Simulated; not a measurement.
Cr IV, 21 electrons, occupied as [Ne] 3s2 3p5 3d4 (not the ground configuration). All-electron calculation, non-relativistic Kohn-Sham, revTPSS, spin-polarised, spherical densities, point nucleus; open shells are filled with parallel spins first; meta-GGA in the generalised Kohn-Sham scheme. Program: a radial shooting solver on a logarithmic mesh with Libxc functionals.

Normalised radial functions P(r) = r R(r), r in bohr:

r,3s down,3p up
0.002365,0.0575,0.0008
0.003389,0.0804,0.0017
0.004897,0.1119,0.0035
0.007019,0.1521,0.0070
0.01006,0.2019,0.0139
0.01454,0.2597,0.0276
0.02083,0.3139,0.0526
0.02986,0.3464,0.0971
0.0428,0.3244,0.1713
0.06185,0.2024,0.2858
0.08864,-0.0406,0.4278
0.1271,-0.3642,0.5538
0.1836,-0.6056,0.5590
0.2631,-0.4950,0.3124
0.3771,0.0780,-0.2164
0.5406,0.8289,-0.8243
0.781,1.1817,-1.1200
1.119,0.8894,-0.8982
1.605,0.3792,-0.4426
2.318,0.0798,-0.1157
3.323,0.0070,-0.0141

3s down: eigenvalue -108.93 eV, 2 radial nodes at r = 0.0843, 0.363 bohr, <r> = 0.898 bohr, 90 % of the charge inside 1.34 bohr. 3p up: eigenvalue -87.083 eV, 1 radial node at r = 0.331 bohr, <r> = 0.935 bohr, 90 % of the charge inside 1.43 bohr.

The calculation behind this took 0.17 s on one thread of Arm Neoverse N1. The host was shared with other jobs, which can slow a run.
